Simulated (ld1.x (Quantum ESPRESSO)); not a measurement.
Building the TM potential for U (PBE, fully relativistic).

uranium, norm-conserving Troullier–Martins (Kleinman–Bylander form), made with ld1.x (Quantum ESPRESSO) 7.5 (PBE, fully relativistic). Core [Xe] 4f14 5d10 6s2, reference 5f3 6p6 6d1 7s1.5 7p0.5. Waves: 7s (bound): rc 3.70 bohr; 6p (bound): rc 1.75 bohr; 6d (bound): rc 3.20 bohr; 5f (bound): rc 1.90 bohr. Local part: all-electron potential smoothed inside 2.80 bohr (lloc = -1). Core correction: a·sin(br)/r model core, default radius (core density twice the valence density).

Open shells are filled in proportion to 2j + 1 (rel_dist='average').

Occupied shells without a wave of their own: 7p. They enter only through the test configuration that unscreens the potential, and ld1.x also counts them in the model core charge.

All-electron outer shells of the reference configuration (PBE, scalar-relativistic, ld1.x):

```json
{"shell": "5d", "level (eV)": "-99.69", "outermost node (bohr)": "0.43", "outermost maximum (bohr)": "0.80"}
{"shell": "6s", "level (eV)": "-48.58", "outermost node (bohr)": "0.78", "outermost maximum (bohr)": "1.35"}
{"shell": "6p", "level (eV)": "-23.96", "outermost node (bohr)": "0.89", "outermost maximum (bohr)": "1.61"}
{"shell": "7s", "level (eV)": "-4.68", "outermost node (bohr)": "1.75", "outermost maximum (bohr)": "3.46"}
{"shell": "5f", "level (eV)": "-4.05", "outermost node (bohr)": "0.44", "outermost maximum (bohr)": "1.05"}
{"shell": "6d", "level (eV)": "-2.88", "outermost node (bohr)": "1.07", "outermost maximum (bohr)": "2.38"}
{"shell": "7p", "level (eV)": "-1.49", "outermost node (bohr)": "2.21", "outermost maximum (bohr)": "4.91"}
```

What does a ghost test show?

Ghost states, extra bound levels that the all-electron valence spectrum of the same l lacks: p3/2 at -621.1 eV, s at -30.9 eV. A true bound ghost makes a file unfit for plane-wave use.

Its largest configuration-test error is -335 meV (5f2 6p6 6d0 7s0 7p0). 1 of 7 tests not solved or not reliable. Not counted: 5f2 6p6 6d1 7s2 7p0 (solver errors, printed error -952 eV).

ld1.x takes every shell without a wave as core, so the model core holds the 7p electrons as well and exchange and correlation see them twice. This cancels in the reference configuration, but the file is broken for other ones, and its errors say nothing about a proper core correction.

The calculation behind this took 7.7 s of wall time on one thread (processor not recorded).
